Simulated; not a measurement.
Relaxation path of B2(CH3)4 (start arrangement: three ligands on one centre, atom B1). Calculation: PBE-D3(BJ)/def2-TZVP, restricted.

```xyz
18

B     -0.3621     0.0000    -0.2477
B     -0.3621     0.0000     1.4323
C      1.1414     0.0000    -0.7950
H      1.8347     0.0000     0.0461
H      1.3076    -0.8898    -1.4022
H      1.3076     0.8898    -1.4022
C     -1.1138     1.3021    -0.7950
H     -0.6801     1.5982    -1.7501
H     -2.1726     1.0811    -0.9302
H     -1.0017     2.1153    -0.0779
C     -1.1138    -1.3021    -0.7950
H     -0.6801    -1.5982    -1.7501
H     -1.0017    -2.1153    -0.0779
H     -2.1726    -1.0811    -0.9302
C      1.0299     0.0000     2.2323
H      0.8345     0.0000     3.3050
H      1.6024    -0.8929     1.9688
H      1.6024     0.8929     1.9688
```
Charge 0, spin multiplicity 1.

Energy above the end point at the optimiser's evaluations (trial steps that it rejected included):

```
evaluation | kcal/mol
        1 | ############################## 76.74
        3 | ############### 37.88
        5 | ########### 28.50
        7 | ###### 16.51
        9 | ## 4.56
       10 | # 2.23
       12 |  0.39
       14 |  0.26
       16 |  0.24
       18 |  0.30
       20 |  0.23
       22 |  0.40
       24 |  0.20
       26 |  0.14
       28 |  0.40
       29 |  0.05
       31 |  0.02
       33 |  0.01
       35 |  0.00
       37 |  0.00
```

Distances along the way (Å):

```json
[
 {"evaluation": "1", "B1–C3": "1.60", "B2–C3": "2.69"},
 {"evaluation": "8", "B1–C3": "2.43", "B2–C3": "1.65"},
 {"evaluation": "15", "B1–C3": "2.83", "B2–C3": "1.58"},
 {"evaluation": "22", "B1–C3": "2.82", "B2–C3": "1.58"},
 {"evaluation": "29", "B1–C3": "2.82", "B2–C3": "1.58"},
 {"evaluation": "37", "B1–C3": "2.82", "B2–C3": "1.58"}
]
```

Outcome: the atoms rearrange to a network that is three-dimensional, 17 bonds (2 B with 3 neighbours, 4 C with 4 neighbours); saddle of order 2, 93i, 48i cm⁻¹ (Cs). The symmetry of the start probably held the run here.
